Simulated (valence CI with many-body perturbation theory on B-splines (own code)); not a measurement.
## At54+: electric-dipole lines

Calculated by valence CI with perturbative core correlation (CI+MBPT): three valence electrons over a frozen Dirac-Fock core [Ar] 3d10, radial functions for each j: 11 s, 11 p, 10 d, 8 f, 5 g, 2 h, with the one-electron correlation potential Σ1 (screened to all orders), the two-electron term Σ2, the three-electron term Σ3, Breit, model QED; selected single and double excitations, second order for the rest, scaled by the run's own slope (own B-spline code, finite nucleus).

The last digits are not significant, and no measured levels were compared; by estimate large intervals hold to a few tenths of a per cent, small ones and those within an open d or f shell to about a per cent.

Lines 1 to 50 of 568 in falling wavelength, among levels below 1233.1 eV, chosen from the strongest by gf and those to the six lowest levels. Wavelengths and rates use the calculated energies. Electric multipoles are in the length gauge, E1 and E2 with the static RPA response of the core. Weak lines are less certain than strong ones. Lines between different terms over intervals too small for the method are left out, as are lines whose strength nearly cancels. Where a level lies close to another of its J and parity, the split of strength between their lines is uncertain.

Levels are named by their leading jj configuration (3d3/2^4 stands for four electrons in 3d with j = 3/2), which in mixed levels can hold well under half, so a name can repeat and another be missing. Letters in brackets count levels of one name in rising energy.

| λ vac (nm) | Upper | Lower | A (s⁻¹) | S (a.u.) |
| --- | --- | --- | --- | --- |
| 15.60 | (4s^2 4p3/2) J=3/2 | (4s 4p1/2^2) J=1/2 | 3.97e+07 | 2.98e-04 |
| 11.31 | (4s 4p1/2 4p3/2) J=3/2 [a] | (4s^2 4p3/2) J=3/2 | 3.91e+09 | 1.12e-02 |
| 10.86 | (4p1/2 4p3/2 4f5/2) J=9/2 | (4s 4p3/2 4f5/2) J=7/2 [b] | 1.57e+10 | 9.89e-02 |
| 10.85 | (4p1/2 4d3/2 4d5/2) J=9/2 | (4s 4d3/2 4d5/2) J=7/2 [b] | 1.50e+10 | 9.45e-02 |
| 10.69 | (4p1/2 4p3/2 4d5/2) J=7/2 [b] | (4s 4p3/2 4d5/2) J=5/2 [b] | 2.06e+10 | 9.95e-02 |
| 10.56 | (4p1/2 4p3/2 4f7/2) J=11/2 | (4s 4p3/2 4f7/2) J=9/2 [b] | 2.67e+10 | 1.86e-01 |
| 10.51 | (4p1/2 4d5/2^2) J=9/2 | (4s 4d5/2^2) J=7/2 | 2.70e+10 | 1.55e-01 |
| 10.49 | (4p1/2 4p3/2 4f7/2) J=9/2 [b] | (4s 4p3/2 4f7/2) J=7/2 [b] | 1.85e+10 | 1.05e-01 |
| 10.43 | (4s 4p1/2 4f5/2) J=7/2 | (4s^2 4f5/2) J=5/2 | 2.84e+10 | 1.27e-01 |
| 10.39 | (4s 4p1/2 4d5/2) J=7/2 | (4s^2 4d5/2) J=5/2 | 2.67e+10 | 1.18e-01 |
| 10.32 | (4s 4p1/2 4p3/2) J=5/2 | (4s^2 4p3/2) J=3/2 | 2.28e+10 | 7.40e-02 |
| 10.27 | (4p1/2 4d3/2 4d5/2) J=9/2 | (4s 4d3/2 4d5/2) J=9/2 | 1.67e+10 | 8.92e-02 |
| 10.24 | (4s 4p1/2 4f7/2) J=9/2 | (4s^2 4f7/2) J=7/2 | 3.39e+10 | 1.80e-01 |
| 10.17 | (4p1/2 4d3/2 4d5/2) J=7/2 [a] | (4s 4d3/2 4d5/2) J=7/2 [a] | 1.74e+10 | 7.24e-02 |
| 10.17 | (4p1/2 4d5/2^2) J=5/2 | (4s 4d5/2^2) J=3/2 | 2.69e+10 | 8.36e-02 |
| 10.13 | (4p1/2 4p3/2 4d5/2) J=9/2 | (4s 4p3/2 4d5/2) J=7/2 [a] | 1.48e+10 | 7.61e-02 |
| 10.01 | (4s 4p1/2 4f7/2) J=7/2 [b] | (4s^2 4f7/2) J=7/2 | 2.87e+10 | 1.14e-01 |
| 9.953 | (4s 4p1/2 4f5/2) J=5/2 [b] | (4s^2 4f5/2) J=5/2 | 2.79e+10 | 8.13e-02 |
| 9.887 | (4s 4p1/2 4f7/2) J=5/2 | (4s^2 4f7/2) J=7/2 | 3.21e+10 | 9.18e-02 |
| 9.838 | (4p1/2^2 4p3/2) J=3/2 | (4s 4p1/2 4p3/2) J=3/2 [b] | 2.55e+10 | 4.80e-02 |
| 9.792 | (4s 4p1/2^2) J=1/2 | (4s^2 4p1/2) J=1/2 | 5.23e+10 | 4.85e-02 |
| 9.792 | (4s 4p1/2 4d5/2) J=5/2 [b] | (4s^2 4d5/2) J=5/2 | 2.62e+10 | 7.28e-02 |
| 9.758 | (4p1/2 4d5/2^2) J=5/2 | (4s 4d5/2^2) J=5/2 | 2.55e+10 | 7.02e-02 |
| 9.740 | (4p1/2 4p3/2 4d5/2) J=5/2 [a] | (4s 4p3/2 4d5/2) J=3/2 [a] | 2.64e+10 | 7.23e-02 |
| 9.731 | (4p1/2 4d5/2^2) J=3/2 | (4s 4d5/2^2) J=5/2 | 4.24e+10 | 7.72e-02 |
| 9.705 | (4p1/2^2 4d5/2) J=5/2 | (4s 4p1/2 4d5/2) J=3/2 | 3.03e+10 | 8.20e-02 |
| 9.658 | (4p1/2 4p3/2 4d3/2) J=7/2 | (4s 4p3/2 4d3/2) J=7/2 | 2.44e+10 | 8.69e-02 |
| 9.551 | (4p1/2^2 4d5/2) J=5/2 | (4s 4p1/2 4d5/2) J=5/2 [b] | 3.75e+10 | 9.68e-02 |
| 9.539 | (4p1/2 4d5/2^2) J=9/2 | (4s 4d5/2^2) J=9/2 | 2.51e+10 | 1.08e-01 |
| 9.524 | (4p1/2 4p3/2 4f5/2) J=7/2 [a] | (4s 4p3/2 4f5/2) J=7/2 [a] | 2.39e+10 | 8.15e-02 |
| 9.468 | (4p1/2^2 4f5/2) J=5/2 | (4s 4p1/2 4f5/2) J=3/2 | 3.91e+10 | 9.83e-02 |
| 9.426 | (4p1/2 4d3/2^2) J=3/2 | (4s 4d3/2^2) J=5/2 | 4.98e+10 | 8.24e-02 |
| 9.419 | (4p1/2 4p3/2 4f7/2) J=5/2 [b] | (4s 4p3/2 4f7/2) J=3/2 | 3.29e+10 | 8.14e-02 |
| 9.406 | (4p1/2^2 4f5/2) J=5/2 | (4s 4p1/2 4f5/2) J=5/2 [b] | 4.91e+10 | 1.21e-01 |
| 9.405 | (4p1/2 4d5/2^2) J=7/2 | (4s 4d5/2^2) J=9/2 | 4.94e+10 | 1.62e-01 |
| 9.386 | (4p1/2^2 4f7/2) J=7/2 | (4s 4p1/2 4f7/2) J=5/2 | 4.99e+10 | 1.63e-01 |
| 9.313 | (4p1/2 4p3/2 4d5/2) J=3/2 [a] | (4s 4p3/2 4d5/2) J=5/2 [a] | 5.24e+10 | 8.35e-02 |
| 9.278 | (4p1/2^2 4f7/2) J=7/2 | (4s 4p1/2 4f7/2) J=7/2 [b] | 5.47e+10 | 1.72e-01 |
| 9.268 | (4p1/2 4p3/2 4f7/2) J=9/2 [b] | (4s 4p3/2 4f5/2) J=9/2 | 1.95e+10 | 7.65e-02 |
| 9.253 | (4p1/2 4p3/2 4f5/2) J=9/2 | (4s 4p3/2 4f7/2) J=9/2 [a] | 2.33e+10 | 9.12e-02 |
| 9.223 | (4p1/2 4p3/2 4f7/2) J=7/2 [b] | (4s 4p3/2 4f7/2) J=5/2 [a] | 2.17e+10 | 6.71e-02 |
| 9.213 | (4s 4p1/2 4p3/2) J=3/2 [b] | (4s^2 4p3/2) J=3/2 | 3.41e+10 | 5.27e-02 |
| 9.203 | (4p1/2 4p3/2 4d5/2) J=5/2 [a] | (4s 4p3/2 4d5/2) J=5/2 [a] | 3.28e+10 | 7.58e-02 |
| 9.127 | (4p1/2 4p3/2 4f7/2) J=7/2 [a] | (4s 4p3/2 4f7/2) J=9/2 [a] | 5.21e+10 | 1.56e-01 |
| 9.091 | (4p1/2 4p3/2 4f5/2) J=7/2 [b] | (4s 4p3/2 4f5/2) J=9/2 | 4.70e+10 | 1.39e-01 |
| 9.090 | (4p1/2^2 4f7/2) J=7/2 | (4s 4p1/2 4f7/2) J=9/2 | 7.55e+10 | 2.24e-01 |
| 9.070 | (4p1/2 4p3/2 4f7/2) J=9/2 [a] | (4s 4p3/2 4f7/2) J=11/2 | 5.05e+10 | 1.86e-01 |
| 9.053 | (4s 4p1/2 4p3/2) J=1/2 | (4s^2 4p3/2) J=3/2 | 4.22e+10 | 3.09e-02 |
| 9.043 | (4p1/2^2 4d5/2) J=5/2 | (4s 4p1/2 4d5/2) J=7/2 | 7.78e+10 | 1.70e-01 |
| 9.040 | (4p1/2^2 4d3/2) J=3/2 | (4s 4p1/2 4d3/2) J=5/2 | 8.58e+10 | 1.25e-01 |

The calculation behind this needed 76 s of wall time on one thread of Arm Neoverse V2. The host was shared with other jobs, which can slow a run.
